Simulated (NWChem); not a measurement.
System: C2H4CuF; SMILES of its parts C=C.[F][Cu]

Input file for NWChem:

```
start job
memory heap 200 mb stack 900 mb global 1100 mb
geometry units angstroms noautosym nocenter noautoz
  Cu    -0.051763     0.290529     0.000000
  F      0.081801     2.038977     0.000000
  C     -0.882973    -1.548003     0.000000
  C      0.487685    -1.654724     0.000000
  H     -1.458141    -1.617441     0.929869
  H     -1.458141    -1.617441    -0.929869
  H      1.045065    -1.810687    -0.930219
  H      1.045065    -1.810687     0.930219
end
basis spherical
  Cu library pcsseg-1
  F library pcsseg-1
  C library pcsseg-1
  H library pcsseg-1
end
dft
  xc kt2
  iterations 150
end
property
  shielding 4 1 2 3 5
end
task dft property
```

Coordinates come from a PBE0/def2-SVP optimisation.

GIAO values for the isolated, static molecule; σ is the absolute isotropic shielding, δ = σ(reference) − σ with the isolated reference molecule computed at the same levels (13C: tetramethylsilane, 19F: trichlorofluoromethane, 1H: tetramethylsilane).

Atoms are numbered as in the input.

Question: Give the results of this calculation. (KT2/pcSseg-1, GIAO.) Quantities: σ Cu1 (ppm); δ F2 (ppm); δ C3 (ppm); δ H5 (ppm).

Answer: 
| Property | Result |
|---|---|
| σ Cu1 (ppm) | 656.0 |
| δ F2 (ppm) | -100.2 |
| δ C3 (ppm) | 87.8 |
| δ H5 (ppm) | 4.82 |
